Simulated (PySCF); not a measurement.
Positional isomers: benzene trifluoromethyl+silyl. Isolated molecules, 0 K electronic values unless said otherwise. Strings in code marks are SMILES.

The S1 excitation (TDA) from two functionals at the same geometries (B3LYP-D3(BJ)/def2-SVP), both in PySCF: PBE-D3(BJ)/def2-TZVP and B3LYP-D3(BJ)/def2-TZVP. B3LYP has the VWN-RPA correlation part, as in Gaussian. Excitations are Tamm–Dancoff values on a coarser integration grid. The basis has no diffuse functions, so Rydberg states are missing or too high.

| species | PBE-D3(BJ)/def2-TZVP (eV) |
|---|---|
| `FC(F)(F)c1ccc([SiH3])cc1` | 4.97 |
| `c1([SiH3])cccc(c1)C(F)(F)F` | 4.97 |
| `FC(F)(c1c(cccc1)[SiH3])F` | 4.97 |

Question: What does B3LYP-D3(BJ)/def2-TZVP give for each?

Answer: 
- `FC(F)(F)c1ccc([SiH3])cc1`: 5.17
- `c1([SiH3])cccc(c1)C(F)(F)F`: 5.19
- `FC(F)(c1c(cccc1)[SiH3])F`: 5.18
Over these rows, drawn at random from the members with no instability flagged (it was tested for open shells, ions and some series alone), PBE minus B3LYP-D3(BJ): mean -0.21 eV, from -0.21 eV to -0.20 eV.
